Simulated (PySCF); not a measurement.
C₆H₁₄N, doublet, geometry from GFN2-xTB. Base run: B3LYP/STO-3G (PySCF).

Here is a job for PySCF.
```python
from pyscf import gto, scf, dft

mol = gto.Mole()
mol.atom = '''
    C    -0.78444055    2.31390624   -0.21213019
    C    -0.92158376    0.94288145   -0.72618139
    N    -0.04394399    0.01269195   -0.03996213
    C    -0.37217413   -1.37418904   -0.32035186
    C    -1.54199866   -1.85935503    0.53025707
    C     1.36117018    0.32312723   -0.25379544
    C     2.21178958   -0.09019059    0.94202307
    H    -1.05819233    3.15268870   -0.82042225
    H    -0.49978019    2.47238166    0.80799615
    H    -0.76276961    0.92885085   -1.82472144
    H    -1.95320338    0.58673815   -0.56728675
    H    -0.59962097   -1.52657484   -1.39133346
    H     0.50113629   -1.98333989   -0.08050316
    H    -2.46403595   -1.34597804    0.26894386
    H    -1.69149959   -2.92621058    0.38228199
    H    -1.33130743   -1.67312532    1.57960319
    H     1.74752037   -0.15271108   -1.17231933
    H     1.43569776    1.40702297   -0.38063349
    H     3.24141303    0.22568209    0.79252063
    H     1.82551531    0.37660703    1.84369834
    H     2.20015840   -1.16795700    1.08298302
'''
mol.basis = 'sto-3g'
mol.spin = 1
mol.verbose = 5
mol.build()

mf = dft.UKS(mol)
mf.xc = 'b3lyp'
mf.kernel()
mf.analyze()
```

Each row names what was changed in the base input (with any setting that the change needs).

| change | ΔE vs base (kcal/mol) | <S^2> | SCF cycles | dipole (D) |
|---|---|---|---|---|
| base | 0.000 | 0.754 | 9 | 0.78 |
| charge = -1; multiplicity = 1 | 119.6 | 0.000 | 9 | - |
| charge = 0; multiplicity = 6 | 571.7 | 8.756 | 24 | 0.59 |
| charge = 2; multiplicity = 2; reference = restricted open-shell | 433.7 | 0.750 | 13 | - |
| charge = 2; multiplicity = 2 | 433.2 | 0.753 | 12 | - |
| charge = 0; multiplicity = 4 | 232.7 | 3.755 | 12 | 0.57 |
| charge = 0; multiplicity = 6; reference = restricted open-shell | 573.1 | 8.750 | 24 | 0.60 |
| charge = 1; multiplicity = 3; reference = restricted open-shell | 142.8 | 2.000 | 9 | - |
| charge = 1; multiplicity = 3 | 141.3 | 2.007 | 10 | - |
| charge = 1; multiplicity = 1 | 149.6 | 0.000 | 13 | - |
| reference = restricted open-shell | 0.84 | 0.750 | 8 | 0.79 |

Open shells are given as the SCF converged; they aren't shown to be the lowest states, and a large step between rows can be another state.

All states are at the same geometry, so the differences are vertical. Another spin state of an ion may lie lower. Anions depend strongly on diffuse functions, and one that lies above the neutral species isn't bound at this level. A row whose <S^2> is well above S(S+1) is a mixture of spin states.
